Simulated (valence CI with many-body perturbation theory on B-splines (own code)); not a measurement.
# Hyperfine factors and g values of Bh XLV

Calculated by valence CI with perturbative core correlation (CI+MBPT): three valence electrons over a frozen Dirac-Fock core [Kr] 4d10 4f14, radial functions for each j: 11 s, 11 p, 10 d, 8 f, 5 g, 2 h, with the one-electron correlation potential Σ1, the two-electron term Σ2, the three-electron term Σ3, Breit, model QED; selected CI, second order for the rest, scaled by the run's own slope (own B-spline code, finite nucleus).

The last digits are not significant, and no measured levels were compared; by estimate large intervals hold to a few tenths of a per cent, small ones and those within an open d or f shell to about a per cent. The list stops below the first excitations out of the core. The start configuration was taken from a lighter ion of the sequence.

A/g_I is the dipole constant over the nuclear g factor μ/I (μ in nuclear magnetons, uniformly magnetised nucleus), B/Q the quadrupole constant per barn. Both hold the static response of the core; the bare values leave it out. Large factors of s and p1/2 electrons are usually good to 5 to 10 %; those of open d and f shells near neutrality can be off by tens of per cent, and small factors of p3/2, d and f electrons come from cancelling terms and can be off by a factor of two or in sign, in half-filled shells by more. B is blank for J = 1/2, where it vanishes, and for nearly pure S terms. Energies count from the lowest level.

Levels are named by their leading jj configuration (3d3/2^4 stands for four electrons in 3d with j = 3/2), which in mixed levels can hold well under half, so a name can repeat and another be missing. Letters in brackets count levels of one name in rising energy.

```tsv
Level	E (cm⁻¹)	g	A/g_I (MHz)	A/g_I bare	B/Q (MHz/b)	B/Q bare
(5s^2 5p1/2) J=1/2	0	0.659	1680000	1630000		
(5s 5p1/2^2) J=1/2	817210	2.073	4270000	4120000		
(5s^2 5p3/2) J=3/2	1618200	1.330	66000	61100	164000	157000
(5s 5p1/2 5p3/2) J=3/2 [a]	2343000	1.631	817000	785000	135000	129000
(5s 5p1/2 5p3/2) J=5/2	2401000	1.339	1230000	1180000	135000	129000
(5s 5p1/2 5p3/2) J=3/2 [b]	2471500	1.019	104000	97900	86700	83100
(5s 5p1/2 5p3/2) J=1/2	2476800	1.292	-1850000	-1790000
```

Cost: a run of the calculation behind this took 88 s on one thread of Arm Neoverse V2. The host was shared with other jobs, which can slow a run.
